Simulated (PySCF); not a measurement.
Geometry:
```
atom   x (Å)   y (Å)   z (Å)
  C1   0.390  -1.731   0.837
  C2   0.919  -0.586   0.376
 Si3  -0.281   0.777  -0.114
  N4  -1.908   0.212   0.211
  C5  -2.844   0.209  -0.641
  C6  -4.224  -0.276  -0.340
  C7   2.389  -0.419   0.252
  C8   3.012   0.504  -0.766
  C9   3.072   0.859   0.683
 H10   1.027  -2.577   1.125
 H11  -0.690  -1.857   0.953
 H12  -0.057   2.017   0.690
 H13  -0.119   1.143  -1.565
 H14  -2.699   0.571  -1.686
 H15  -4.956   0.529  -0.519
 H16  -4.293  -0.616   0.702
 H17  -4.493  -1.101  -1.021
 H18   2.952  -1.337   0.458
 H19   2.345   1.079  -1.415
 H20   3.925   0.165  -1.262
 H21   2.442   1.676   1.044
 H22   4.026   0.766   1.208
```

No relativistic terms, isolated molecule, single conformer, one averaged value for each set of equivalent atoms. PBE0-D3(BJ)/def2-SVP geometry; shielding tensors at PBE0/pcSseg-1 (GIAO); PySCF.

References, each an isolated molecule treated in the same way: 13C (σ = 184.41 ppm) and 1H (σ = 31.27 ppm) and 29Si (σ = 351.99 ppm) against TMS; 15N (σ = 265.67 ppm) against NH3.

```
      atoms  nucleus  count  Hirshfeld charge  δ (ppm)
         C6      13C      1             -0.12     32.2
        Si3     29Si      1              0.35        ?
      C8/C9      13C      2             -0.09      8.2
        H10       1H      1              0.04     6.22
    H19/H21       1H      2              0.04     0.75
         C1      13C      1             -0.10        ?
    H12/H13       1H      2             -0.09     4.80
         C7      13C      1             -0.04        ?
    H20/H22       1H      2              0.05     0.71
H15/H16/H17       1H      3              0.05        ?
        H14       1H      1              0.04     8.65
        H11       1H      1              0.03        ?
        H18       1H      1              0.05     1.50
         C5      13C      1              0.08    184.5
         N4      15N      1             -0.24    378.1
         C2      13C      1             -0.09    153.7
```

Estimate the values marked ?.

Results:


- C1: 137.0 ppm, terminal =CH2 carbon; an sp2 carbon of a C=C bond
- C7: 23.6 ppm, three-membered-ring carbon; carbons of three-membered rings are unusually shielded
- H11: 5.93 ppm, hydrogen on a terminal =CH2 carbon; olefinic region
- H15/H16/H17: 2.20 ppm, hydrogen on a methyl carbon
- Si3: -33.7 ppm, silicon bonded to C, N, 2 H

Shifts are as computed. Against solution values, carbons near 30 ppm lie about +2 ppm off and those near 130 ppm about +5 ppm. Of 1211 compounds with measured shifts, 218 miss one by over three times the rms of a fit or turn the order of signals round; such compounds aren't used in these exercises. Experimental scales use liquid or dissolved standards, which lie at an offset from isolated NH3 (liquid NH3: subtract about 20 ppm). Unscaled 15N shifts of sp2 nitrogen come out 20 to 40 ppm too high even then.

The PBE0/pcSseg-1 NMR shielding run behind this (22 atoms in its input) took 83 s (wall time) on one thread of Arm Neoverse N1, with a peak memory of 1.1 GiB. The host was shared, so the time is rough.
